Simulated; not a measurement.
## Reading a saddle point

A first-order saddle point of GaAsH$_{6}$O$_{2}$, closed shell, PBE0-D4/def2-TZVP, with one imaginary mode of 1327i cm⁻¹:

Ga1  (0.261, 0.702, 0.212)
H2  (-1.396, 0.501, -0.462)
O3  (1.322, 1.698, -0.836)
O4  (0.425, 0.982, 1.971)
H5  (-1.460, -0.490, -0.975)
As6  (-0.337, -1.674, -0.468)
H7  (1.189, 1.579, -1.778)
H8  (1.018, 1.711, 2.166)
H9  (-1.167, -1.886, 0.778)
H10  (0.143, -3.123, -0.610)
(Å)

Basis: def2-TZVPP and def2-QZVPP; cores frozen in the correlated methods. Filled d shells of the heavier atoms are correlated. The def2 sets are not built for correlating such inner shells, so the correlated values are less sure here. Extrapolation: Hartree–Fock as exp(−7.88 √X), correlation as X^−2.97.

(1) Which contacts change along the imaginary mode, and what lies on either side? (Judge from chemistry; the calculation decides.)

(2) Which side is lower, and how far does the saddle lie above each? (Judge from chemistry; the value comes from the calculation.)

The T1 diagnostic stays at or below 0.014.

## Answers

(1) By the calculation: The step is GaH₃O₂ ([OH][GaH][OH]) + AsH₃ → GaAsH₄O₂ ([OH][Ga]([OH])[AsH2]) + H₂, with the molecules in contact on both sides. Shortening one way: Ga1–As6, H2–H5; lengthening the same way: Ga1–H2, H5–As6.
```
   pair  one side (Å)  saddle (Å)  other side (Å)
Ga1–As6          2.76        2.54            2.40
  H2–H5          4.35        1.12            0.75
 Ga1–H2          1.56        1.80            3.05
 H5–As6          1.51        1.71            3.97
```

(2) By the calculation: The side with Ga1–As6, H2–H5 short is lower by 4.73 kcal/mol; the saddle lies 48.73 kcal/mol above it and 43.99 kcal/mol above the other (CCSD(T) at an estimated basis limit (MP2 extrapolated from triple and quadruple zeta, plus CCSD(T) − MP2 in triple zeta); electronic energies).

Labels in which every atom is bracketed show which atoms are joined, not bond orders.

For scale, one of the runs: CCSD(T)/def2-TZVPP, 242 basis functions, launched by `dft run in.yaml --threads 8 --pin off --events-out ev --progress --plain --max-ram 19148MiB`. The run took 76 s on 8 CPU threads of an Intel Xeon Platinum 8488C (shared host), with 5 GiB of host memory at its peak.
